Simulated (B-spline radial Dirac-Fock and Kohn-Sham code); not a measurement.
## Relativistic shifts of the levels of Ac⁷¹⁺

System: Ac⁷¹⁺, configuration 1s2 2s2 2p6 3s2 3p6.

Both columns are ΔSCF binding energies of the configuration average from a radial B-spline solver: non-relativistic Hartree-Fock with a point nucleus, and Dirac-Fock with a finite nucleus and the Coulomb interaction alone, averaged over the two j levels with weights 2j+1.

```
shell  Hartree-Fock (eV)  Dirac-Fock (eV)  shift (eV)  shift (%)
   1s           100238.6         113494.9   +13256.35     +13.22
   2s            22038.2          25828.3    +3790.16     +17.20
   2p            21519.0          22908.0    +1388.95      +6.45
   3s             8990.1          10148.8    +1158.74     +12.89
   3p             8765.2           9276.0     +510.76      +5.83
```

Relativity binds 1s, 2s, 2p, 3s, 3p more strongly, among those listed most of all 2s in relative terms.

Values without a named source are computed, but for edge energies of neutral atoms, which are taken from tables.
